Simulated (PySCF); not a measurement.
hydrogen selenide (H2Se), singlet, at a GFN2-xTB geometry. Base run: HF/6-311G** (PySCF).

Here is a job for PySCF.
```python
from pyscf import gto, scf

mol = gto.Mole()
mol.atom = '''
    Se   -0.002122    0.055731   -0.001401
    H    -0.991565   -0.986707    0.017580
    H     1.063712   -0.908138    0.030069
'''
mol.basis = '6-311g**'
mol.charge = 0
mol.spin = 0
mol.verbose = 3
mol.build()

mf = scf.RHF(mol)
mf.kernel()
```

The base run was repeated with changes; each row names its change, and settings that it needs were set with it.

```
change                                                            ΔE vs base (kcal/mol)  <S^2>  SCF cycles
----------------------------------------------------------------  ---------------------  -----  ----------
base                                                                              0.000  0.000           9
charge = 1; multiplicity = 4                                                      373.3  3.761          11
reference = unrestricted                                                          0.000  0.000          10
charge = 1; multiplicity = 2; reference = restricted open-shell                   205.0  0.750           9
charge = 0; multiplicity = 3                                                      111.4  2.018          10
charge = 0; multiplicity = 5                                                      272.5  6.015          11
charge = 2; multiplicity = 1                                                      650.4  0.000           8
charge = 0; multiplicity = 3; reference = restricted open-shell                   114.8  2.000           9
charge = -1; multiplicity = 2; reference = restricted open-shell                   74.6  0.750           9
charge = 1; multiplicity = 2                                                      202.1  0.762          11
charge = -1; multiplicity = 2                                                      72.6  0.762          11
charge = 1; multiplicity = 4; reference = restricted open-shell                   377.1  3.750           9
```

Open shells are given as the SCF converged; they aren't shown to be the lowest states, and a large step between rows can be another state.

All states are at the same geometry, so the differences are vertical. Another spin state of an ion may lie lower. Anions depend strongly on diffuse functions, and one that lies above the neutral species isn't bound at this level. A row whose <S^2> is well above S(S+1) is a mixture of spin states.
